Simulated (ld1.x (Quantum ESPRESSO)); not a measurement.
# Which change was made? (Np, RRKJ)

- Element: Np
- Generator: ld1.x (Quantum ESPRESSO) 7.5
- Type: norm-conserving RRKJ (Kleinman–Bylander form)
- Functional: LDA (PZ)
- Relativity: scalar-relativistic
- Frozen core: [Rn]
- Valence charge: 7
- Reference configuration: 5f4 6d1 7s2 7p0
- Partial waves: 7p (bound, empty): rc 4.00 bohr; 6d (bound): rc 4.20 bohr; 5f (bound): rc 1.30 bohr; 7s (bound): rc 3.05 bohr
- Local potential: the s channel
- Core correction: none

Cutoffs, loose and tight: the cutoffs (Ry, on a coarse ladder) from which the occupation-weighted sum of valence levels, in a spherical-Bessel basis at the reference potential, stays within 10 and 1 mRy of its value at 400 Ry. They do not see the model core or the augmentation charge, which bear on the density cutoff. Test errors are all-electron minus pseudo excitation energies from the reference, over the configurations 5f4 6d1 7s1 7p0; 5f4 6d1 7s0 7p0; 5f4 6d0 7s0 7p0; 5f4 6d0 7s2 7p1; 5f3 6d0 7s0 7p0; 5f4 6d1 7s0 7p1; 5f4 6d1 7s1 7p1 (two spin-polarised tests are not counted in the largest error); variants that change the core or the reference have their own tests. The largest error is taken over the tests solved by every variant that gives reliable tests at all, those not shown here included: 5f3 6d0 7s0 7p0; 5f4 6d0 7s0 7p0; 5f4 6d0 7s2 7p1; 5f4 6d1 7s0 7p0; 5f4 6d1 7s0 7p1; 5f4 6d1 7s1 7p0; 5f4 6d1 7s1 7p1.

The base gives: outcome: generated; cutoff, loose: 100 Ry; cutoff, tight: 110 Ry; bound ghosts: none; largest test error (meV): -527.

Task: After one change the result is: outcome: failed: compute_chi: n is too large. Which change was it?
A. all radii scaled by about 1.34 (s 4.10, p 5.38, d 5.64, f 1.74 bohr)
B. wave 5f (bound): rc 1.30 bohr becomes 5f (bound): rc 0.84 bohr
C. all radii scaled by about 0.76 (s 2.34, p 3.06, d 3.20, f 1.00 bohr)
D. wave 6d (bound): rc 4.20 bohr becomes 6d (bound): rc 4.54 bohr
E. fully relativistic

Result: C. The others give: all radii scaled by about 1.34 (s 4.10, p 5.38, d 5.64, f 1.74 bohr) → outcome: generated; cutoff, loose: 70 Ry; cutoff, tight: 90 Ry; bound ghosts: none; largest test error (meV): +839 | fully relativistic → outcome: failed: compute_phi: phi has nodes before r_c | wave 6d (bound): rc 4.20 bohr becomes 6d (bound): rc 4.54 bohr → outcome: generated; cutoff, loose: 100 Ry; cutoff, tight: 110 Ry; bound ghosts: none; largest test error (meV): +526 | wave 5f (bound): rc 1.30 bohr becomes 5f (bound): rc 0.84 bohr → outcome: generated; cutoff, loose: 230 Ry; cutoff, tight: 260 Ry; bound ghosts: none; largest test error (meV): -545.

Time and hardware: 6 timed runs behind this (2 unconverged or failed) lasted 0.17 to 3.8 s of wall time each (median 2.7 s), on one thread (processor not recorded).
